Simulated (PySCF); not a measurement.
**Spin-rotation constants: `[CH2](/C(C)=C/Cl)[GeH3]`, C$_{4}$H$_{9}$ClGe**

Molfile (atoms numbered from 1):
```
C4H9ClGe
     RDKit          3D

 15 14  0  0  0  0  0  0  0  0999 V2000
    1.5579   -0.6995    0.7936 C   0  0  0  0  0  0  0  0  0  0  0  0
    1.0136    0.4448   -0.0021 C   0  0  0  0  0  0  0  0  0  0  0  0
    1.6471    1.6179   -0.1447 C   0  0  0  0  0  0  0  0  0  0  0  0
    3.1703    2.0037    0.5784 Cl  0  0  0  0  0  0  0  0  0  0  0  0
   -0.3203    0.2491   -0.6571 C   0  0  0  0  0  0  0  0  0  0  0  0
   -1.8354    0.3256    0.6079 Ge  0  0  0  0  0  4  0  0  0  0  0  0
    2.5131   -0.4455    1.2691 H   0  0  0  0  0  0  0  0  0  0  0  0
    1.7125   -1.5766    0.1430 H   0  0  0  0  0  0  0  0  0  0  0  0
    0.8476   -1.0090    1.5775 H   0  0  0  0  0  0  0  0  0  0  0  0
    1.2384    2.4382   -0.7390 H   0  0  0  0  0  0  0  0  0  0  0  0
   -0.3642   -0.7315   -1.1600 H   0  0  0  0  0  0  0  0  0  0  0  0
   -0.5089    1.0178   -1.4220 H   0  0  0  0  0  0  0  0  0  0  0  0
   -1.7721    1.6456    1.3970 H   0  0  0  0  0  0  0  0  0  0  0  0
   -3.1571    0.2572   -0.1819 H   0  0  0  0  0  0  0  0  0  0  0  0
   -1.7889   -0.8564    1.5949 H   0  0  0  0  0  0  0  0  0  0  0  0
  1  2  1  0
  2  3  2  0
  3  4  1  0
  2  5  1  0
  5  6  1  0
  1  7  1  0
  1  8  1  0
  1  9  1  0
  3 10  1  0
  5 11  1  0
  5 12  1  0
  6 13  1  0
  6 14  1  0
  6 15  1  0
M  END
```

Method: PySCF, GIAO KT3/pcSseg-1 magnetisability, rotational g tensor and spin-rotation constants, non-relativistic, gas phase. Geometry: PBE0-D3(BJ)/def2-SVP.

The calculation is non-relativistic, which matters for the atoms heavier than Zn.

Task: Give the nuclear spin-rotation constants along the inertial axes (H = +C I·J) beside the isotropic shieldings.

Result: Rotational constants 4.6515, 0.6384, 0.6111 GHz. A star marks the isotopologue with that one atom substituted, in its own axes.
```tsv
atom	isotope	Caa (kHz)	Cbb (kHz)	Ccc (kHz)	mean (kHz)	σ (ppm)
Cl4	35Cl	0.756	0.214	0.133	0.368	746.3
H7	1H	0.036	-0.061	-0.046	-0.024	28.7
H8	1H	-0.501	-0.015	-0.035	-0.184	30.0
H9	1H	-0.189	-0.062	-0.027	-0.093	29.6
H10	1H	-0.443	0.026	-0.038	-0.151	25.7
H11	1H	-0.437	-0.013	-0.043	-0.164	29.5
H12	1H	-0.483	-0.015	-0.032	-0.177	29.4
H13	1H	-0.369	-0.013	-0.029	-0.137	27.8
H14	1H	-0.025	-0.052	-0.034	-0.037	27.5
H15	1H	-0.379	-0.007	-0.029	-0.138	27.3
C1	13C*	0.763	0.089	0.086	0.313	164.5
C2	13C*	1.759	0.223	0.150	0.711	49.6
C3	13C*	1.530	0.185	0.162	0.625	68.5
C5	13C*	0.680	0.108	0.095	0.294	159.2
Ge6	73Ge*	-1.190	-0.172	-0.160	-0.508	1531.5
```
For the geometry as given, no vibrational averaging.

Task: How do the rotational constants and the g tensor change when H7, H8, H9, H10, H11, H12, H13, H14, H15 are replaced by deuterium?

Result: Constants 3.5871, 0.6092, 0.5780 GHz; g -0.0185, -0.0072, -0.0041, against -0.0239, -0.0073, -0.0045 before.

Time and hardware: the PySCF run behind this (15 atoms in its input) needed 38 s of wall time on one thread of Arm Neoverse V1, with a peak memory of 0.76 GiB. The host was shared, so the time is rough.
